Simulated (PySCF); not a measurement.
## Diatomics of At with the fifth-period p block

PBE with double-zeta basis sets in PySCF, for the lowest determinant that a PBE0 search found; no spin–orbit coupling. De refers to high-spin ground-configuration atoms. A positive dipole means M(−)At(+).

```json
{"M": "In", "basis": "def2-SVP", "state (unpaired electrons)": "singlet (closed shell)", "Re (Å)": "2.895", "ωe (cm⁻¹)": "149", "De (eV)": "3.53", "μ (D)": "-3.17"}
{"M": "Sn", "basis": "def2-SVP", "state (unpaired electrons)": "doublet (π ↑)", "Re (Å)": "2.843", "ωe (cm⁻¹)": "165", "De (eV)": "2.99", "μ (D)": "-1.74"}
{"M": "Sb", "basis": "def2-SVP", "state (unpaired electrons)": "triplet (π ↑↑)", "Re (Å)": "2.815", "ωe (cm⁻¹)": "175", "De (eV)": "2.35", "μ (D)": "-0.92"}
{"M": "Te", "basis": "def2-SVP", "state (unpaired electrons)": "doublet (π ↑)", "Re (Å)": "2.787", "ωe (cm⁻¹)": "181", "De (eV)": "2.22", "μ (D)": "0.39"}
{"M": "I", "basis": "cc-pVDZ-PP", "state (unpaired electrons)": "singlet (closed shell)", "Re (Å)": "2.815", "ωe (cm⁻¹)": "177", "De (eV)": "1.99", "μ (D)": "0.65"}
```

(1) By what factor does the well depth vary along the series?

The rows differ in basis set, which adds steps of its own.

The state changes along the series, so neighbouring rows are not always alike in their bonding.

Spin–orbit coupling is left out, which matters for elements this heavy, above all for dissociation energies. States were picked by a PBE0 search and need not be the measured ground states.

Results:

(1) At PBE it runs from 1.99 eV (AtI) to 3.53 eV (InAt), a factor of 1.77.
